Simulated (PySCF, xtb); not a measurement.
C2HCl2, SMILES Cl[C]=CCl (connectivity only; charge and spin as stated), charge +1, multiplicity 1.

Geometry optimised at B3LYP-D3(BJ)/def2-SVP. The multiplicity is an assumed one; other spin states were not compared. The isomer is the one that the SMILES or the coordinates give; other isomers of the formula were not compared.

Method: IEF-PCM-ωB97X/def2-SVP run with PySCF.

The values are the electrostatic part of the solvation free energy, E(continuum) − E(gas) at the gas-phase geometry, in a cavity of scaled van der Waals radii (PySCF's table); cavitation and dispersion terms are not included. In vacuum the orbital gap is 8.05 eV.

Computed values in water (ε = 78.36), diethylether (ε = 4.24), n-hexane (ε = 1.88):
| solvent | ε | ΔG(elec) (kcal/mol) | gap (eV) |
|---|---|---|---|
| water | 78.36 | -61.1 | 8.32 |
| diethylether | 4.24 | -46.9 | 8.24 |
| n-hexane | 1.88 | -28.5 | 8.15 |

For comparison, GFN2-xTB/ALPB(water) (xtb, at the GFN2-xTB geometry, all terms of that model) gives -59.6 kcal/mol.
